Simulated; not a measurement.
Energy profile

The step: C₃H₁₀OSn ([CH3][Sn]([CH3])([CH3])[OH]) + SiHCl₃ ([Cl][SiH]([Cl])[Cl]) → SiHCl₃O ([OH][Si]([Cl])([Cl])[Cl]) + C₃H₁₀Sn ([CH3][SnH]([CH3])[CH3]); bonds formed: H2–Sn6; dative contacts that become bonds: Si1–O7; bonds broken: Si1–H2, Sn6–O7 (atoms numbered as in the saddle structure below).

```csv
atom,x (Å),y (Å),z (Å)
Si1,-1.3088,1.2885,-1.6268
H2,0.1056,0.5497,-1.3622
Cl3,-0.2289,3.0255,-1.9433
Cl4,-3.2456,2.1719,-1.6919
Cl5,-1.5573,0.0158,-3.2403
Sn6,0.4448,-0.3627,0.3796
O7,-1.5666,0.7134,-0.0398
C8,1.9556,1.0904,0.7607
C9,-0.5136,-0.9689,2.1963
C10,0.8845,-2.0869,-0.7997
H11,-2.4218,0.9027,0.3651
H12,2.6162,1.1739,-0.1011
H13,1.4761,2.0548,0.9308
H14,2.5294,0.8129,1.6462
H15,-0.8121,-0.0978,2.7798
H16,-1.3926,-1.5756,1.9763
H17,0.1844,-1.5658,2.7868
H18,1.2714,-2.8862,-0.1659
H19,-0.0336,-2.4229,-1.2824
H20,1.6127,-1.8328,-1.5686
```

Electronic energies by CCSD(T) at an estimated basis limit (MP2 extrapolated from triple and quadruple zeta, plus CCSD(T) − MP2 in triple zeta), on PBE0-D4/def2-TZVP structures; C$_{3}$H$_{11}$Cl$_{3}$OSiSn, closed shell; no counterpoise correction. Basis: def2-TZVPP and def2-QZVPP; cores frozen in the correlated methods. Filled d shells of the heavier atoms are correlated. Core potentials replace the inner electrons of the atoms past krypton. The def2 sets are not built for correlating such inner shells, so the correlated values are less sure here. Extrapolation: Hartree–Fock as exp(−7.88 √X), correlation as X^−2.97.

(1) Give the profile in kJ/mol, counted from the separated reactants. (An estimate is asked for; the value comes from the calculation.)

The T1 diagnostic stays at or below 0.012.

Answers

(1) By the calculation:
```json
{"point": "separated: SiHCl$_{3}$ (linked as [Cl][SiH]([Cl])[Cl]; Si1, H2, Cl3, Cl4, Cl5; singlet) + C$_{3}$H$_{10}$OSn (linked as [CH3][Sn]([CH3])([CH3])[OH]; Sn6, O7, C8, C9, C10, H11, H12, H13, H14, H15, H16, H17, H18, H19, H20; singlet)", "kJ/mol": "0.0"}
{"point": "start structure", "kJ/mol": "-13.2"}
{"point": "saddle", "kJ/mol": "-1.8"}
{"point": "end structure", "kJ/mol": "-84.7"}
{"point": "separated: SiHCl$_{3}$O (linked as [OH][Si]([Cl])([Cl])[Cl]; Si1, Cl3, Cl4, Cl5, O7, H11; singlet) + C$_{3}$H$_{10}$Sn (linked as [CH3][SnH]([CH3])[CH3]; H2, Sn6, C8, C9, C10, H12, H13, H14, H15, H16, H17, H18, H19, H20; singlet)", "kJ/mol": "-69.6"}
```

Ligand swaps between two centres remove the fluorinated layer in thermal atomic layer etching, and scramble precursors in the gas phase.

For scale, one of the runs: CCSD(T)/def2-TZVPP, 496 basis functions, launched by `dft run in.yaml --threads 11 --pin off --events-out ev --progress --plain --max-ram 174080MiB --backend cuda --devices 0, --max-vram 75GiB`. Hardware: 11 CPU threads of an AMD EPYC 7R13 and one NVIDIA H100, shared host. Wall time 42 s; peak host memory 1.4 GiB.
